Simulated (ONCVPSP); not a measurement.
**How hard is this Np (Z = 93) ONCV potential?**

ONCVPSP 4.0.1 input, shortened (lines: element, Z, core and valence counts, functional; n l f; lmax; l rc ep ncon nbas qcut; lloc lpopt rc5 dvloc0; l nproj debl; icmod fcfact rcfact), BLYP, fully relativistic:

```
  Np 93.00   13    5  -106131      upf
    1    0    2.00
    2    0    2.00
    2    1    6.00
    3    0    2.00
    3    1    6.00
    3    2   10.00
    4    0    2.00
    4    1    6.00
    4    2   10.00
    4    3   14.00
    5    0    2.00
    5    1    6.00
    5    2   10.00
    5    3    4.00
    6    0    2.00
    6    1    6.00
    6    2    1.00
    7    0    2.00
    3
    0    2.35    0.00    4    7    4.70
    1    1.85    0.00    5    8    4.50
    2    4.00    0.00    4    8    4.30
    3    1.90    0.00    4    8    8.20
    4    5    1.60    0.00
    0    2    2.60
    1    1    1.40
    2    2    1.90
    3    1    3.30
    0    0.00    0.00
```

Open shells are filled in proportion to 2j + 1.

Problem. For each optimised wave give the share of its norm inside rc, the residual kinetic energy above qcut (Ha) and the cutoffs (Ha) for errors of 10, 1, 0.1 and 0.01 mHa per electron.

Solution.

```csv
wave,norm inside rc,residual KE,10 mHa,1 mHa,0.1 mHa,0.01 mHa
6s,0.963,3.7e-05,6.3,8.5,10.3,20.3
7s,0.081,5.6e-05,4.7,8.3,10.7,22.3
6p j=3/2,0.544,7.3e-03,9.5,26.6,49.0,56.9
6p j=1/2,0.714,1.6e-02,12.1,46.9,56.6,63.0
6d j=5/2,0.729,2.9e-09,3.3,4.7,5.8,6.8
d projector 2 j=5/2,0.263,3.1e-06,4.8,6.4,7.2,8.3
6d j=3/2,0.784,4.7e-09,3.5,4.9,6.1,7.0
d projector 2 j=3/2,0.266,2.3e-06,5.1,6.6,7.4,8.7
5f j=7/2,0.798,5.5e-05,25.3,29.3,33.1,69.9
5f j=5/2,0.819,6.2e-05,25.5,29.4,33.5,71.2
```

The occupied waves need 47 Ha and 57 Ha for 1 and 0.1 mHa. Note: no bound ghost flagged; GHOST(+) flagged for s at 18.3 eV, p3/2 at 22.1 eV. 1 of 4 tests not solved or not reliable.

Time and hardware: the ONCVPSP run behind this needed 6.8 s on one thread (processor not recorded).
